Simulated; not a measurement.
Values are calculated unless marked as measured or tabulated.
H, 1 electrons, occupied as 1s1.

Level of theory: scalar-relativistic Kohn-Sham, PBE, spin-polarised, spherical densities, finite nucleus; open shells are filled with parallel spins first; Gaussian nuclear charge, rms radius 0.8783 fm (a radial shooting solver on a logarithmic mesh with Libxc functionals).

Energy parts (eV):
| part | energy |
|---|---|
| total | -13.606 |
| kinetic | 13.465 |
| electron-nucleus | -27.053 |
| Hartree | 8.349 |
| exchange-correlation | -8.367 |

Orbitals (lengths in bohr, moments of r in powers of bohr; r(max) is where P^2 peaks):
orbital  occ.  eigenvalue (eV)    <r>  r(max)
1s up       1          -7.5945  1.542  0.9828

The highest occupied level is 1s up at -7.595 eV. The electron density at the nucleus is 0.329 e/bohr^3 (large components only). The density falls to 0.001 e/bohr^3 at r = 2.91 bohr. For comparison, the ionisation energy in NIST's Atomic Spectra Database is 13.598 eV (theoretical). In exact Kohn-Sham theory the highest level is minus the ionisation energy, but local and semilocal functionals leave it too shallow, through self-interaction and a potential that decays too fast; potentials with the right tail come closer.

Run on one thread of a shared host, so times are rough (Arm Neoverse V2): 0.05 s of CPU time, 0.05 s wall, 21 iterations on 2208 mesh points.
